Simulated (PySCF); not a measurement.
C2H4F2OSi.
Structure used (GFN2-xTB), in Å, numbered top down from 1:
```
atom  x, y, z in Å
C1     2.070   -0.437   -0.245
C2     0.928    0.134    0.085
O3    -0.248   -0.241   -0.486
Si4   -1.798    0.128   -0.401
F5    -2.479   -0.496    0.898
F6    -2.038    1.687   -0.162
H7     2.991   -0.125    0.209
H8     2.109   -1.226   -0.974
H9     0.858    0.928    0.816
H10   -2.384   -0.348   -1.615
```

Vertical excitations from PySCF (density fitting, frozen core in the response, grid level 2 and gas phase unless stated; continuum runs use non-equilibrium linear response for the excitations) on a GFN2-xTB geometry. Reference run:

| settings | S1, eV (f) | S2, eV (f) | S3, eV (f) | S4, eV (f) | S5, eV (f) | S6, eV (f) | T1, eV (Tamm–Dancoff) | mean α (au) |
| --- | --- | --- | --- | --- | --- | --- | --- | --- |
| PBE0/def2-SVPD, full TDDFT, 6 singlets | 6.94 (0.084) | 7.09 (0.283) | 7.53 (0.037) | 7.79 (0.078) | 7.92 (0.018) | 8.01 (0.005) | 4.34 | 51.7 |

What do these settings give: PBE0/def2-TZVPP, full TDDFT, 6 singlets?

```tsv
settings	S1, eV (f)	S2, eV (f)	S3, eV (f)	S4, eV (f)	S5, eV (f)	S6, eV (f)	T1, eV (Tamm–Dancoff)	mean α (au)
PBE0/def2-TZVPP, full TDDFT, 6 singlets	7.11 (0.382)	7.51 (0.051)	7.74 (0.025)	7.93 (0.030)	8.33 (0.000)	8.42 (0.009)	4.34	49.1
```

S1 moves by +0.17 eV. States are counted by energy in each run and needn't keep their character from row to row.

Give the leading configurations of S1 (H = HOMO, L = LUMO) and the HOMO–LUMO gap of each run.

```
                               settings  S1 configurations (weight)  S1 (eV)  orbital gap (eV)  S1 − gap (eV)
 PBE0/def2-SVPD, full TDDFT, 6 singlets        H→L+1 0.69, H→L 0.23     6.94              7.57          -0.63
PBE0/def2-TZVPP, full TDDFT, 6 singlets        H→L 0.84, H→L+1 0.12     7.11              7.59          -0.48
```

One conformer stands for the species.

Wall times with 10 atoms in the input: TDDFT PBE0/def2-SVPD, 12 s; TDDFT PBE0/def2-TZVPP, 21 s. They ran on one thread of Arm Neoverse V2. The times give a sense of scale, and aren't a controlled comparison. The hosts were shared with other jobs, which can slow a run.
